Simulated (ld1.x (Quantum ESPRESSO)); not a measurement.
**LDA (PZ) PAW dataset for thulium, scalar-relativistic all-electron reference.**

Tm (Z = 69), PAW, made with ld1.x (Quantum ESPRESSO) 7.5 (LDA (PZ), scalar-relativistic). Core [Kr] 4d10, reference 4f13 5s2 5p6 5d0 6s2 6p0. Waves: 5s (bound): rcut 1.60, rcutus 1.80 bohr; 6s (bound): rcut 1.60, rcutus 1.80 bohr; 5p (bound): rcut 0.50, rcutus 0.55 bohr; 6p (bound, empty): rcut 0.50, rcutus 0.55 bohr; 5d (bound, empty): rcut 2.60, rcutus 3.40 bohr; 5d channel at 0.85 Ry: rcut 2.60, rcutus 3.40 bohr; 4f (bound): rcut 0.95, rcutus 1.20 bohr; 4f channel at 0.1 Ry: rcut 0.95, rcutus 1.20 bohr. Local part: all-electron potential smoothed inside 2.80 bohr (lloc = -2). Core correction: a·sin(br)/r model core, default radius (core density twice the valence density). Augmentation charge: PSQ, inside the norm-conserving radii.

All-electron outer shells of the reference configuration (LDA (PZ), scalar-relativistic, ld1.x):

| shell | level (eV) | outermost node (bohr) | outermost maximum (bohr) |
| --- | --- | --- | --- |
| 4p | -325.67 | 0.26 | 0.49 |
| 4d | -171.45 | 0.24 | 0.50 |
| 5s | -53.54 | 0.59 | 1.10 |
| 5p | -27.05 | 0.64 | 1.26 |
| 6s | -4.04 | 1.49 | 3.25 |
| 4f | -3.31 | – | 0.49 |
| 6p | -1.17 | 1.84 | 4.67 |
| 5d | -0.95 | 0.72 | 2.12 |

(1) Does this generation succeed?

## Answers

(1) No. ld1.x (Quantum ESPRESSO) 7.5 stopped with "new_paw_hamiltonian: negative rho": the pseudo-density turned negative during the self-consistent test, most likely because a state had been found with a wrong node count and its wave set to zero before. The 5p radius of 0.55 bohr lies inside the outermost node of the all-electron wave at 0.64 bohr. Before that it printed "Warning: n=2, l=1 expected 0 nodes, found 1".

Run time: the calculation behind this lasted 0.68 s of wall time on one thread (processor not recorded).
